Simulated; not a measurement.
Task: Excited configurations of Am IV: one electron is placed in a higher orbital outside [Rn] 5f5. The ground configuration is [Rn] 5f6. Calculated with a radial shooting solver on a logarithmic mesh with Libxc functionals: Dirac Kohn-Sham, PBE, spin-unpolarised, spherical densities, finite nucleus; open shells fill j = l - 1/2 first; Fermi nuclear charge, rms radius 5.9048 fm. Excitation = E - E(ground); binding = E(ion) - E, where the ion is the core of charge +4; n* = 4/sqrt(2 binding) in atomic units, and the quantum defect is n - n*.

outer orbital  excitation (eV)  binding (eV)     n*  quantum defect  eigenvalue (eV)  <r> (bohr)
6d3/2                    7.498        29.634  2.710           3.290          -24.886       2.321
6f5/2                   23.419        13.713  3.984           2.016          -11.479       4.504
7s1/2                    8.849        28.283  2.774           4.226          -24.749       3.054
7d3/2                   22.306        14.826  3.832           3.168          -12.970       5.010
7f5/2                   28.105         9.027  4.911           2.089           -7.857       7.779

Estimate the row for 7p1/2.

Result: excitation (eV) 13.964; binding (eV) 23.168; n* 3.065; quantum defect 3.935; eigenvalue (eV) -20.128; <r> (bohr) 3.479. The Delta-SCF ionisation energy is 37.132 eV (NIST Atomic Spectra Database: 36.8 eV, semi-empirical). Self-interaction in the functional shifts the binding energies and quantum defects, so they are the method's values and not measured ones. Spin polarisation and multiplet splitting are left out, so open shells lie too high by an amount that depends on their filling.

Beside tabulated values, note that spin-unpolarised runs miss the spin-polarisation part of the exchange energy of open shells.

Run times: 8 timed runs behind this took 0.23 to 0.25 s of wall time each (median 0.24 s), on one thread (processor not recorded).
